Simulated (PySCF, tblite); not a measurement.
Isomers of C7H14O2Si. Method: GFN2-xTB as coded in tblite; computed harmonic values from a numerical Hessian at the method's own geometry, unscaled. Against measured fundamentals such values can be off by several per cent, at times by over 20. Modes of hydrogen on silicon can be 10 to 20 % off. One conformer each.

Electronic energies: PBE0/pcSseg-1 single points on the GFN2-xTB geometries (PySCF, gas phase).

| SMILES | electronic energy, lowest = 0 (kJ/mol) |
| --- | --- |
| CC(=O)[C@@](C)(C=O)CC[SiH3] | 150.8 |
| CC(C)O[C@@H]1C[C@]1([SiH3])C=O | 241.3 |
| CO[C@H]([SiH2]C=C=O)C(C)C | 206.6 |
| COCC(=O)/C=C/[SiH](C)C | 163.9 |
| CC#CC[SiH2]O[C@@H](C)CO | 196.6 |
| CC(=O)O[SiH2]C(C)=C(C)C | 0.0 |
| C[SiH2][C@H](OC1CC1)C(C)=O | 214.7 |

Q: How do GFN2-xTB zero-point energies change the relative energies?

A: 
```json
{"SMILES": "CC(=O)O[SiH2]C(C)=C(C)C", "ZPE (kJ/mol)": "502.8", "of it from modes above 1550 cm⁻¹": "265.0", "electronic (kJ/mol)": "0.0", "with ZPE, lowest = 0 (kJ/mol)": "0.0", "lowest mode (cm⁻¹)": "27", "rings": "0"}
{"SMILES": "CC(=O)[C@@](C)(C=O)CC[SiH3]", "ZPE (kJ/mol)": "497.1", "of it from modes above 1550 cm⁻¹": "259.0", "electronic (kJ/mol)": "150.8", "with ZPE, lowest = 0 (kJ/mol)": "145.1", "lowest mode (cm⁻¹)": "46", "rings": "0"}
{"SMILES": "COCC(=O)/C=C/[SiH](C)C", "ZPE (kJ/mol)": "501.8", "of it from modes above 1550 cm⁻¹": "266.5", "electronic (kJ/mol)": "163.9", "with ZPE, lowest = 0 (kJ/mol)": "162.9", "lowest mode (cm⁻¹)": "13", "rings": "0"}
{"SMILES": "CC#CC[SiH2]O[C@@H](C)CO", "ZPE (kJ/mol)": "501.4", "of it from modes above 1550 cm⁻¹": "258.6", "electronic (kJ/mol)": "196.6", "with ZPE, lowest = 0 (kJ/mol)": "195.2", "lowest mode (cm⁻¹)": "9i", "rings": "0"}
{"SMILES": "CO[C@H]([SiH2]C=C=O)C(C)C", "ZPE (kJ/mol)": "502.4", "of it from modes above 1550 cm⁻¹": "255.0", "electronic (kJ/mol)": "206.6", "with ZPE, lowest = 0 (kJ/mol)": "206.1", "lowest mode (cm⁻¹)": "31", "rings": "0"}
{"SMILES": "C[SiH2][C@H](OC1CC1)C(C)=O", "ZPE (kJ/mol)": "500.1", "of it from modes above 1550 cm⁻¹": "255.5", "electronic (kJ/mol)": "214.7", "with ZPE, lowest = 0 (kJ/mol)": "212.0", "lowest mode (cm⁻¹)": "32", "rings": "1"}
{"SMILES": "CC(C)O[C@@H]1C[C@]1([SiH3])C=O", "ZPE (kJ/mol)": "497.5", "of it from modes above 1550 cm⁻¹": "248.7", "electronic (kJ/mol)": "241.3", "with ZPE, lowest = 0 (kJ/mol)": "236.1", "lowest mode (cm⁻¹)": "38", "rings": "1"}
```

The zero-point energies span 5.7 kJ/mol, from `CC(=O)[C@@](C)(C=O)CC[SiH3]` to `CC(=O)O[SiH2]C(C)=C(C)C`. Slightly imaginary modes are left out of the zero-point energy: `CC#CC[SiH2]O[C@@H](C)CO` 9.3i cm⁻¹. The order is unchanged.

Q: And how do the electronic energies of GFN2-xTB itself compare?

A: `CC(=O)O[SiH2]C(C)=C(C)C` 0.0; `CC(=O)[C@@](C)(C=O)CC[SiH3]` 199.0; `COCC(=O)/C=C/[SiH](C)C` 305.0; `CC#CC[SiH2]O[C@@H](C)CO` 156.6; `CO[C@H]([SiH2]C=C=O)C(C)C` 229.0; `C[SiH2][C@H](OC1CC1)C(C)=O` 237.1; `CC(C)O[C@@H]1C[C@]1([SiH3])C=O` 219.4 kJ/mol, lowest = 0. Against the energies above, taken from the same isomer `CC(=O)O[SiH2]C(C)=C(C)C`, the largest difference is 141.1 kJ/mol.

Q: What do entropy and thermal enthalpy add at 298.15 K and 1 bar (rigid rotor, harmonic oscillator, one conformer each)?

A: 
```tsv
SMILES	point group	symmetry number	S (J/(mol K))	H − H(0) (kJ/mol)	ZPE + H − H(0) − TS (kJ/mol)
CC(=O)O[SiH2]C(C)=C(C)C	C1	1	515.3	40.44	389.6
CC(=O)[C@@](C)(C=O)CC[SiH3]	C1	1	479.7	37.85	391.9
CO[C@H]([SiH2]C=C=O)C(C)C	C1	1	493.7	38.94	394.1
C[SiH2][C@H](OC1CC1)C(C)=O	C1	1	503.3	38.34	388.4
CC(C)O[C@@H]1C[C@]1([SiH3])C=O	C1	1	475.0	37.00	392.9
```

Not tabulated: `COCC(=O)/C=C/[SiH](C)C` (lowest mode only 13 cm⁻¹); `CC#CC[SiH2]O[C@@H](C)CO` (lowest mode only 9i cm⁻¹).

Wall times with 24 atoms in the input: PBE0/pcSseg-1 NMR shielding in PySCF (7 runs), 66 s to 3.3 min each. They ran on one thread of various Arm Neoverse and Intel Xeon processors. The hosts were shared, so the times are rough.
